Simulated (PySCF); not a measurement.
C2H6BF3O, charge +1, doublet, at the geometry of the source list (a state made from the parent by changing its charge; the spin is typed, not shown lowest). Base run: HF/STO-3G (PySCF).

PySCF was given this input:
```python
from pyscf import gto, scf

mol = gto.M(
    atom='''
B    -0.84490000   -0.56930000    1.19510000
F    -0.12640000    0.22900000    2.01150000
F    -0.59430000   -1.87640000    1.32960000
F    -2.13210000   -0.22540000    1.07980000
C     1.11390000   -0.68050000   -0.54940000
O    -0.21590000   -0.20410000   -0.36920000
C    -0.34680000    1.18180000   -0.66980000
H     1.80810000   -0.16810000    0.12210000
H     1.10740000   -1.74470000   -0.32300000
H     1.40880000   -0.52090000   -1.58830000
H    -0.10490000    1.34040000   -1.72240000
H     0.31000000    1.78400000   -0.03640000
H    -1.38290000    1.45430000   -0.47960000
''',
    basis='sto-3g',
    charge=1,
    spin=1,
    verbose=4,
)

mf = scf.UHF(mol)
mf.kernel()
mo_i, mo_e, stable_i, stable_e = mf.stability(internal=True, external=True, return_status=True, nroots=6, tol=1e-6)
print('internally stable:', stable_i, ' externally stable:', stable_e)
if not stable_i:
    umf = mf.copy()
    umf.scf_summary = {}
    umf.kernel(umf.make_rdm1(mo_i, mf.mo_occ))
mf.analyze()
```

The bond that is stretched is that between atoms 13 and 7. A test that says stable can miss a lower solution.

Variants of this job, named by their change:

| change | ΔE vs base (eV) | <S^2> | stability test says | outcome |
|---|---|---|---|---|
| base | 0.00 | 0.763 | stable | converged |
| bond × 1.25 | 1.07 | 0.763 | stable | converged |
| bond × 1.5 | - | - | - | not converged |
| bond × 1.8 | 4.92 | 0.757 | stable | converged |
| bond × 2.2 | 5.66 | 0.754 | stable | converged |
| bond × 3.0 | 5.98 | 0.750 | stable | converged |

On stretching, the SCF can end on different states; <S^2> shows the spin contamination of each.
